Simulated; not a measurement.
Total energies of cyclo-(SbH)3 (Sb3H3) from the program at PBE-D4/def2-TZVP, gas phase (1 Eh = 27.2114 eV = 2625.5 kJ/mol). The reference geometry is relaxed at PBE-D4/def2-SVP.

```xyz
6

Sb    1.250    1.395    0.164
Sb    1.145   -1.490    0.039
Sb   -0.685   -0.051    1.750
H     0.134    1.543   -1.155
H     0.025   -1.443   -1.284
H    -1.869    0.046    0.486
```

| state | geometry | energy (Eh) |
| --- | --- | --- |
| charge 0 singlet | reference | -722.61021 |
| charge 1 doublet | reference | -722.30771 |
| free Sb atom (quartet) | – | -240.20743 |
| free H atom (doublet) | – | -0.49962 |

In the def2 sets Sb takes a core potential; there is no spin–orbit coupling.

Work out the vertical ionisation energy to the doublet.

E(charge 1 doublet) − E(charge 0 singlet) = -722.30771 − (-722.61021) = 0.30250 Eh = 8.23 eV. For comparison, −ε of the highest occupied level is 5.78 eV at this level, 2.45 eV less.

What is the binding energy per atom against free atoms?

Atoms: 3 × (-240.20743) + 3 × (-0.49962) = -722.12115 Eh. Binding: -722.12115 − (-722.61021) = 0.48906 Eh = 13.31 eV, or 2.22 eV for each of 6 atoms (no zero-point energy, no counterpoise term).

At PBE-D4/def2-TZVP the gap within one spin of the charge 1 doublet nearly closes, so an electron or hole may be smeared out by delocalisation error.

Of two timed runs behind this (PBE-D4/def2-TZVP single point; inputs of 6 atoms), the shorter needed 3.1 s of wall time and the longer 12 s, on 4 threads of Intel Xeon at 2.5 GHz. Launch command: `dft run in.yaml --threads 4 --pin off --events-out ev --progress --plain --max-ram 3916MiB`. The hosts were shared, so the times are rough. The program was a development build.
